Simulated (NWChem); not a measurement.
System: C$_{2}$H$_{5}$FOSi; SMILES O=C[C@H](F)[SiH3]

Input file for NWChem:

```
start job
memory heap 200 mb stack 900 mb global 1100 mb
geometry units angstroms noautoz
  O      0.780417     2.033466     0.053685
  C     -0.205574     1.369155     0.284106
  C     -0.499291     0.047129    -0.386709
  F     -1.739856    -0.423814     0.063418
  Si     0.834871    -1.280096     0.023678
  H     -0.971589     1.673591     1.031306
  H     -0.556300     0.203196    -1.473030
  H      0.368073    -2.575501    -0.528995
  H      0.956985    -1.375007     1.499181
  H      2.132129    -0.893142    -0.580964
end
basis spherical
  * library def2-tzvp
end
dft
  xc becke88 lyp
  iterations 150
  semidirect filesize 400000000
  mulliken
end
task dft energy
```

Coordinates come from a B3LYP/6-31G* (spherical d) optimisation.

Q: What results follow from this input? (BLYP/def2-TZVP.) Quantities: energy (Ha); highest occupied level (eV); orbital gap (eV); dipole (D).

A: 
```
Quantity                      Result
---------------------------  -------
energy (Ha)                  -543.81
highest occupied level (eV)    -6.21
orbital gap (eV)                3.84
dipole (D)                      1.33
```
